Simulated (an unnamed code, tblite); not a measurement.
Removing and adding an electron: Cu(C2H4)(SiH3) (C2H7CuSi). Charge 0, multiplicity 1. Geometry: PBE0-D4/def2-SVP. The unnamed code, gas phase; energy differences of separate SCF runs; the oxidised species was run as a doublet alone; the reduced species was run as a doublet alone.

```xyz
11

Cu   -0.080   -0.048    0.073
C     1.771    0.449   -0.863
C     0.768    1.084   -1.523
H     2.330    0.943   -0.060
H     2.149   -0.523   -1.196
H     0.302    0.647   -2.412
H     0.482    2.113   -1.277
Si   -1.623   -0.976    1.518
H    -1.006   -1.801    2.620
H    -2.611   -1.912    0.870
H    -2.482    0.024    2.249
```

The xTB rows come from tblite.

Question: Estimate orbital energies and vertical ionisation energies and electron affinities at: GFN1-xTB; GFN2-xTB; PBE-D4/def2-TZVP; PBE-D4/def2-TZVPD; r2SCAN-D4/def2-TZVP; r2SCAN-D4/def2-TZVPD; PBE0-D4/def2-TZVP; PBE0-D4/def2-TZVPD.

Answer: 
```tsv
level	−HOMO (eV)	vertical IE (eV)	−LUMO (eV)	vertical EA (eV)	HOMO–LUMO gap (eV)	IE − EA (eV)	remarks
GFN1-xTB	10.87	13.32	8.81	5.89	2.06	7.43	–
GFN2-xTB	8.96	11.65	7.57	4.14	1.39	7.51	–
PBE-D4/def2-TZVP	5.42	8.30	2.92	–	2.51	–	–
PBE-D4/def2-TZVPD	5.45	–	2.97	0.42	2.48	–	HOMO above zero (-1 doublet)
r2SCAN-D4/def2-TZVP	5.55	8.24	2.78	–	2.77	–	–
r2SCAN-D4/def2-TZVPD	5.56	–	2.82	0.41	2.74	–	HOMO above zero (-1 doublet)
PBE0-D4/def2-TZVP	6.25	8.20	2.02	–	4.24	–	–
PBE0-D4/def2-TZVPD	6.27	–	2.08	0.38	4.19	–	HOMO above zero (-1 doublet)
```

   A HOMO above zero means that the electron is unbound at that level or that self-interaction error raises the level; the energy of removing that electron tells which. Raw xTB energy differences between charge states are shifted by several eV; the methods need an empirical correction for them.

Timing (inputs of 11 atoms): wall time on Arm Neoverse V1. For example: PBE-D4/def2-TZVPD single point in the unnamed code (2 runs), 2.8 to 5.5 s each on 4 threads; r2SCAN-D4/def2-TZVP single point in the unnamed code (2 runs), 4.3 to 7.5 s each on 4 threads; r2SCAN-D4/def2-TZVPD single point in the unnamed code (2 runs), 5.5 to 12 s each on 4 threads. Each time covers all that its run computed. The hosts were shared, and the unnamed code was a development build.
